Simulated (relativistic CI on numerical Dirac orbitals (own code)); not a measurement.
Radial Dirac CI calculation of Cn+.

Command:

```sh
python run_levels.py task.json out
```

Input:

```
atom Cn  Z=112  charge=1  electrons=111
nucleus A=285  rms_radius_fm=6.0716
hamiltonian dirac-coulomb  breit=on  qed=on  c_scale=1
orbitals kli  potential=per-configuration
slater_scale 1
correlation none
mixing on
grid step=0.04 r_max=242.7
scf mixing=0.4 start=previous max_iterations=150 tolerance=2e-08 node_fill=0.05
configurations
  [Rn] 5f14 6d10 7s
end
```

Output:

```
SCF 1: [Rn] 5f14 6d10 7s
 iter      energy (Ha)   residual   last orbital (Ha)
    1    -47319.502873   1.53e+00     -0.59169
    2    -47325.654927   7.88e-01     -0.70110
    3    -47327.582559   1.33e-01     -0.81584
    4    -47327.655561   3.43e-02     -0.82725
    5    -47327.665640   5.20e-03     -0.82892
    6    -47327.667155   6.40e-04     -0.83065
    7    -47327.667197   2.62e-04     -0.83048
    8    -47327.667281   1.01e-05     -0.83047
    9    -47327.667283   8.51e-06     -0.83047
   10    -47327.667284   7.78e-07     -0.83047
   11    -47327.667284   8.18e-09     -0.83047
orbital energies (Ha): 5f5/2 -3.2670  5f7/2 -3.0388  6s -5.4487  6p1/2 -4.0485  6p3/2 -2.4534  6d3/2 -0.8925  6d5/2 -0.7722  7s -0.8305
configuration averages (Ha): Dirac-Coulomb, Breit, QED
  7s                          -47327.667284   79.701918   56.938118
levels: no., configuration, term, J, E (cm-1), weight
   1 7s                     2S   1/2              0.0  1.00
lowest total energy -47191.027248 Ha
end: converged
```

Against the reference input this run has: grid step 0.04, end of the grid at 242.7 bohr, start potential previous. The reference run ends at -47191.028546 Ha with Breit and QED terms.

Run time about 0.094 s of CPU on one thread of Neoverse-N1 (shared host).
